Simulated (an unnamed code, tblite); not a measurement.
Cost and result up the ladder for C10H28Si11, a nanocrystal cut from wurtzite SiC (hydrogen-capped) (49 atoms). Charge 0, multiplicity 1. Geometry: PBE-D4/def2-SVP.

```xyz
49

Si   -2.5701    1.7346   -2.1778
C    -0.7816    1.1210   -2.4032
Si    0.9254    3.1009    0.1741
C     2.6993    2.4916   -0.1505
Si   -1.9780    2.2339    0.8353
C    -3.1131    1.3386   -0.3959
C    -0.1916    1.6193    0.5984
Si   -0.1310    0.3272   -0.8114
Si    2.8312    0.6244    0.1425
C     1.6655   -0.2881   -1.0439
Si   -3.0495   -0.5372   -0.1080
C    -1.2604   -1.1446   -0.3432
Si   -1.2246   -2.4583   -1.7199
Si    1.7509   -2.1688   -0.8096
C     0.5702   -3.0131   -2.0272
Si    0.4742    0.8151    2.1975
C     2.2657    0.1978    1.9058
C    -0.6328   -0.6555    2.6421
Si   -0.5933   -1.9458    1.2568
Si    2.4080   -1.6745    2.1813
C     1.2127   -2.5255    0.9777
H    -2.6539    3.2212   -2.4130
H    -3.4927    1.0469   -3.1517
H    -0.1220    1.9682   -2.6864
H    -0.7354    0.3793   -3.2281
H     0.3836    3.8218   -1.0356
H     0.9051    4.0723    1.3274
H     2.9974    2.7171   -1.1967
H     3.4139    3.0254    0.5113
H    -2.0447    3.7243    0.6011
H    -2.4499    1.9882    2.2487
H    -4.1575    1.6907   -0.2439
H     4.2540    0.1647   -0.0678
H     1.9732   -0.0515   -2.0875
H    -3.9630   -1.2359   -1.0868
H    -3.5532   -0.8667    1.2772
H    -1.8281   -1.8946   -2.9827
H    -2.0729   -3.6311   -1.2964
H     3.1621   -2.6584   -1.0301
H     0.8776   -2.7615   -3.0647
H     0.6523   -4.1159   -1.9244
H     0.4787    1.8459    3.2997
H     2.9409    0.7132    2.6243
H    -1.6744   -0.3100    2.8100
H    -0.2850   -1.1138    3.5929
H    -1.4493   -3.1401    1.6011
H     3.8227   -2.1341    1.9248
H     2.0798   -2.0347    3.6103
H     1.2637   -3.6241    1.1461
```

The unnamed code on 2 threads of AMD EPYC 7R13 on a shared host and a share (18 GiB) of an NVIDIA H100 80GB HBM3; xTB runs through tblite. Times are rough, summed over both states, and most runs start from the orbitals of an earlier one. PBE0-D4/def2-TZVP serves as the yardstick here, not as an exact answer. The other state is a triplet.

The xTB rows come from tblite. Single mean-field runs in def2-TZVP are fitted with def2-universal-jkfit. HOMO above LUMO, or a gap near zero within one spin, warns that the state may not be the lowest or that an electron is smeared out.

xTB has no spin-polarisation term.

```json
{"level": "GFN1-xTB", "functions": "195", "wall time": "–", "vertical triplet (eV)": "5.04", "difference from PBE0-D4/def2-TZVP (eV)": "-0.93", "remarks": "–"}
{"level": "GFN2-xTB", "functions": "167", "wall time": "–", "vertical triplet (eV)": "4.59", "difference from PBE0-D4/def2-TZVP (eV)": "-1.38", "remarks": "–"}
{"level": "PBE-D4/def2-TZVP", "functions": "885", "wall time": "30 s", "vertical triplet (eV)": "5.19", "difference from PBE0-D4/def2-TZVP (eV)": "-0.77", "remarks": "gap within one spin near zero (triplet)"}
{"level": "PBE0-D4/def2-TZVP", "functions": "885", "wall time": "34 s", "vertical triplet (eV)": "5.97", "difference from PBE0-D4/def2-TZVP (eV)": "0.00", "remarks": "–"}
```
